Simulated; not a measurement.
`C=NB(F)Cl` + `C[B-]1(F)OC(C(F)(F)F)=CC(C(F)(F)F)=[O+]1` → `F[B-]1(Cl)OC(C(F)(F)F)=CC(C(F)(F)F)=[O+]1` + `C=NB(C)F`  (redistribution)

Program: an electronic-structure code. Geometries: PBE0-D4/def2-TZVP. ΔE: electronic, gas phase. CCSD(T)/CBS adds triple-zeta CCSD(T) − MP2 to the extrapolated MP2 energy (def2 sets, frozen cores). DFT in def2-TZVPP. Each species was taken in one conformer, which may not be the lowest.

`C=NB(F)Cl`:

```xyz
7

C     0.443    0.019    1.247
N     0.028    0.371    0.129
B    -0.320    0.069   -1.177
F     0.546    0.234   -2.168
Cl   -1.965   -0.421   -1.569
H     0.528    0.741    2.065
H     0.740   -1.012    1.472
```

`C[B-]1(F)OC(C(F)(F)F)=CC(C(F)(F)F)=[O+]1`:

```xyz
20

C     0.182    1.138    2.635
B     0.714    0.621    1.249
F     2.055    0.691    0.999
O     0.034    1.383    0.079
C    -0.181    0.821   -1.030
C    -0.615    1.782   -2.139
F     0.311    2.714   -2.323
F    -0.800    1.138   -3.289
F    -1.756    2.374   -1.801
C    -0.104   -0.543   -1.252
C     0.099   -1.320   -0.125
C    -0.010   -2.845   -0.184
F    -1.020   -3.254    0.577
F     1.110   -3.400    0.260
F    -0.224   -3.265   -1.428
O     0.329   -0.867    1.030
H     0.646    0.580    3.453
H    -0.901    1.037    2.734
H     0.435    2.192    2.771
H    -0.304   -0.977   -2.217
```

`F[B-]1(Cl)OC(C(F)(F)F)=CC(C(F)(F)F)=[O+]1`:

```xyz
17

F    -0.565    3.068   -0.547
B    -0.941    1.822   -0.236
Cl   -2.712    1.575    0.077
O    -0.179    1.377    1.003
C     0.223    0.185    1.135
C     0.782   -0.129    2.524
F     1.187   -1.394    2.597
F     1.816    0.661    2.783
F    -0.153    0.070    3.441
C     0.219   -0.759    0.124
C    -0.111   -0.282   -1.132
C     0.059   -1.139   -2.387
F     0.941   -0.574   -3.202
F     0.490   -2.358   -2.074
F    -1.101   -1.249   -3.019
O    -0.529    0.890   -1.365
H     0.573   -1.764    0.278
```

`C=NB(C)F`:

```xyz
10

C     0.304   -1.701   -1.171
N     0.117   -0.977   -0.182
B     0.266    0.078    0.704
C    -0.495    1.438    0.546
F     1.050   -0.117    1.780
H     1.105   -1.513   -1.897
H    -0.329   -2.575   -1.364
H    -1.125    1.621    1.422
H     0.227    2.260    0.507
H    -1.120    1.485   -0.345
```

| species | PBE0-D4 energy (Eh) |
| --- | --- |
| `C=NB(F)Cl` | -678.77544 |
| `C[B-]1(F)OC(C(F)(F)F)=CC(C(F)(F)F)=[O+]1` | -1104.74769 |
| `F[B-]1(Cl)OC(C(F)(F)F)=CC(C(F)(F)F)=[O+]1` | -1524.96783 |
| `C=NB(C)F` | -258.55623 |

Q: Work out ΔE.

A: ΔE = (-1524.96783) + (-258.55623) − (-678.77544) − (-1104.74769) = -0.00093 Eh = -0.6 kcal/mol. CCSD(T)/CBS gives -0.1 kcal/mol.

Largest T1 diagnostic among the species: 0.015.

Leaving LDA and LC-ωPBE aside and taking each functional with its dispersion term where it has one, the values, not all of them listed here, spread over 0.8 kcal/mol, from HSE06-D4 to B2PLYP. LDA lies −0.9 kcal/mol from PBE without D4. At CCSD(T), def2-SVP lies +1.0 kcal/mol from the extrapolated value and def2-TZVPP +0.4 kcal/mol.

Wall times of runs on species here (7 to 20 atoms): PBE0-D4/def2-TZVPP single point (4 runs), 2.5 to 7 s each on 2 to 11 threads, plus one NVIDIA H100 GPU for 2 of the runs; LC-wPBE/def2-TZVPP single point (4 runs), 2.4 to 5.5 s each on 2 to 11 threads, plus one NVIDIA H100 GPU for 2 of the runs; CCSD(T)/def2-SVP single point (4 runs), 3.1 to 9.5 s each on 2 to 11 threads, plus one NVIDIA H100 GPU for 2 of the runs; PBE0-D4/def2-TZVP relaxation (4 runs), 18 to 67 s each on 2 to 11 threads, plus one NVIDIA H100 GPU for 2 of the runs; CCSD(T)/def2-TZVPP single point (4 runs), 78 s to 2 min each on 2 to 11 threads, plus one NVIDIA H100 GPU for 2 of the runs; PBE0-D4/def2-TZVP vibrational analysis (2 runs), 99 s to 2.3 min each on 2 threads. They ran on various AMD EPYC and Arm Neoverse processors. The hosts were shared with other jobs. The program was a development build.
